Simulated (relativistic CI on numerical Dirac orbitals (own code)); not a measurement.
# Rf³⁸⁺: sensitivity of the levels to the model

Base calculation: Dirac-Coulomb-Breit CI, separate exchange-only KLI orbitals for each configuration, model QED (radiative potential, 1s self-energy scaled to tabulated hydrogen-like ionisation energies), unscaled Slater integrals.

CI space (outside the closed core [Kr] 4d10): 4f14.5s2.5p4, 4f14.5s.5p5, 4f14.5s2.5p3.5d, 4f14.5p6, 4f14.5s2.5p3.5f, 4f14.5s.5p4.5d, 4f14.5s2.5p3.5g, 4f14.5s.5p4.5f, 4f13.5s2.5p5, 4f14.5p5.5d, 4f14.5s2.5p2.5d.5f, 4f14.5s.5p4.5g, 4f14.5s.5p3.5d2, 4f14.5s2.5p3.6s, 4f14.5s2.5p3.6p, 4f14.5p5.5f, 4f14.5p5.6s, 4f14.5s2.5p2.5f.6s, 4f14.5s.5p3.5d.6s, 4f13.5s2.5p4.5d, 4f14.5s.5p4.6s, 4f14.5s2.5p3.6d, 4f14.5s2.5p2.5d2, 4f14.5s2.5p.5d3, 4f14.5s2.5p.5d2.5f, 4f14.5s.5p2.5d3, 4f14.5s2.5p.5d2.5g, 4f14.5s.5p2.5d2.5f, 4f14.5p4.5d2, 4f14.5p3.5d3, 4f14.5p3.5d2.5f, 4f14.5p3.5d2.5g, 4f14.5s2.5p2.6s2, 4f14.5s2.5p.5d.6s2, 4f14.5s2.5p.5f.6s2, 4f14.5s.5p2.5d.6s2, 4f14.5s2.5p.5g.6s2, 4f14.5s.5p2.5f.6s2. Double excitations out of closed p, d and f shells are left out; levels of such configurations are missing from the list, as are those of other unlisted configurations, and high levels can miss mixing partners. These lack a partner that the ground configuration has and come out too high: 4f13.5s2.5p4.5d, 4f14.5s.5p4.5g, 4f14.5s2.5p3.6s, 4f14.5s2.5p3.6p, 4f14.5s.5p4.6s.

Variants: (1) QED terms removed; (2) only the first 3 configurations. Shifts of the energy above 4f14.5s2.5p4 3P_2, in eV, for the lowest level and the first level of each name with at least 55 % of one term (blank where a level changes its place among those of its configuration and J or its character, or is not in the variant):

```csv
Level,Base,Δ(1),Δ(2)
4f14.5s2.5p4 3P_2,0.000,0.000,0.000
4f14.5s2.5p4 1S_0,7.257,+0.002,+0.200
4f14.5s2.5p3.5d 3P°_0,142.738,+0.333,+0.034
4f14.5s2.5p4 3P_1,156.587,+0.005,+0.559
4f14.5s2.5p4 1D_2,159.942,+0.007,+0.788
4f14.5s.5p5 3P°_2,253.182,+1.211,-0.063
4f14.5s2.5p2.5d2 3P_0,292.628,+0.649,
4f14.5s2.5p4 3P_0,319.372,+0.019,+1.723
4f14.5s2.5p3.5d 3G°_5,326.692,+0.289,+0.707
4f14.5s2.5p3.5f 3D_1,352.765,+0.350,
4f14.5s.5p4.5d 3D_1,400.085,+1.544,
4f14.5s.5p4.5d 3P_0,403.371,+1.535,
```

At this charge energies of transitions that change n are usually good to better than 1 %, and those within a shell (Δn = 0) to a few per cent.

Ionisation energy from the two ground configurations alone: base 1415.79 eV.

LS names give the leading component of a level, which can be under half, so a name can repeat, a term be missing and a line seem to break the LS rules.

Cost: 3 timed runs behind this took 0.38 to 26 s of wall time each, on one thread of Intel Xeon Platinum 8259CL (Skylake/Cascade Lake). The hosts were shared, so the times are rough.
